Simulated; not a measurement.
Species: Po+. Configuration: [Xe] 4f12 5d10 6s2 6p5 (not the ground configuration).

All-electron calculation, scalar-relativistic Kohn-Sham, BLYP, spin-polarised, spherical densities, finite nucleus; open shells are filled with parallel spins first (spin-orbit coupling, left out, can overturn this in heavy ions); Fermi nuclear charge, rms radius 5.5628 fm. Program: a radial shooting solver on a logarithmic mesh with Libxc functionals.

Energy parts (hartree):
| part | energy |
|---|---|
| total | -22172.4139 |
| kinetic | 25224.2743 |
| electron-nucleus | -55342.6438 |
| Hartree | 8346.9055 |
| exchange-correlation | -400.9499 |

Orbitals (lengths in bohr, moments of r in powers of bohr; <r^-3> diverges for s and p1/2; r(90%) holds 90 % of the orbital's charge):
| orbital | occ. | eigenvalue (hartree) | <r^-3> | <r> | r(90%) | <r^2> |
|---|---|---|---|---|---|---|
| 1s up | 1 | -3427.719 | - | 0.01554 | 0.0285 | 0.0003356 |
| 1s down | 1 | -3427.718 | - | 0.01554 | 0.0285 | 0.0003356 |
| 2s up | 1 | -620.4621 | - | 0.06540 | 0.102 | 0.005076 |
| 2s down | 1 | -620.4588 | - | 0.06540 | 0.102 | 0.005076 |
| 2p up | 3 | -529.8022 | 32570 | 0.05968 | 0.0975 | 0.004359 |
| 2p down | 3 | -529.7992 | 32570 | 0.05968 | 0.0975 | 0.004359 |
| 3s up | 1 | -152.3824 | - | 0.1688 | 0.248 | 0.03259 |
| 3s down | 1 | -152.3121 | - | 0.1687 | 0.248 | 0.03258 |
| 3p up | 3 | -126.5600 | 7623 | 0.1711 | 0.256 | 0.03396 |
| 3p down | 3 | -126.4875 | 7629 | 0.1710 | 0.256 | 0.03394 |
| 3d up | 5 | -100.9464 | 910.5 | 0.1552 | 0.240 | 0.02815 |
| 3d down | 5 | -100.8904 | 911.2 | 0.1551 | 0.240 | 0.02813 |
| 4s up | 1 | -36.93457 | - | 0.3683 | 0.527 | 0.1529 |
| 4s down | 1 | -36.82255 | - | 0.3684 | 0.527 | 0.1530 |
| 4p up | 3 | -28.40715 | 1936 | 0.3925 | 0.567 | 0.1749 |
| 4p down | 3 | -28.30095 | 1933 | 0.3927 | 0.568 | 0.1751 |
| 4d up | 5 | -18.79533 | 207.8 | 0.4093 | 0.607 | 0.1930 |
| 4d down | 5 | -18.69215 | 207.3 | 0.4097 | 0.608 | 0.1933 |
| 4f up | 7 | -8.29883 | 44.29 | 0.4162 | 0.651 | 0.2045 |
| 4f down | 5 | -8.18983 | 44.16 | 0.4172 | 0.653 | 0.2056 |
| 5s up | 1 | -7.45250 | - | 0.7883 | 1.12 | 0.6951 |
| 5s down | 1 | -7.41804 | - | 0.7898 | 1.12 | 0.6976 |
| 5p up | 3 | -4.91293 | 413.2 | 0.8879 | 1.27 | 0.8861 |
| 5p down | 3 | -4.88807 | 410.5 | 0.8895 | 1.27 | 0.8892 |
| 5d up | 5 | -2.04147 | 33.02 | 1.089 | 1.61 | 1.357 |
| 5d down | 5 | -2.02401 | 32.85 | 1.090 | 1.61 | 1.359 |
| 6s up | 1 | -1.10312 | - | 1.875 | 2.69 | 3.941 |
| 6s down | 1 | -1.07965 | - | 1.875 | 2.70 | 3.946 |
| 6p up | 3 | -0.58495 | 49.97 | 2.377 | 3.48 | 6.395 |
| 6p down | 2 | -0.56204 | 49.40 | 2.395 | 3.52 | 6.509 |

The highest occupied level is 6p down at -15.294 eV. The density falls to 0.001 e/bohr^3 at r = 4.32 bohr. Summed over all electrons, <r^2> = 66.73 bohr^2, which gives a Langevin (diamagnetic) susceptibility term of -52.8 x 10^-6 cm^3/mol.

The calculation behind this took 0.28 s (wall time) on one thread (processor not recorded).
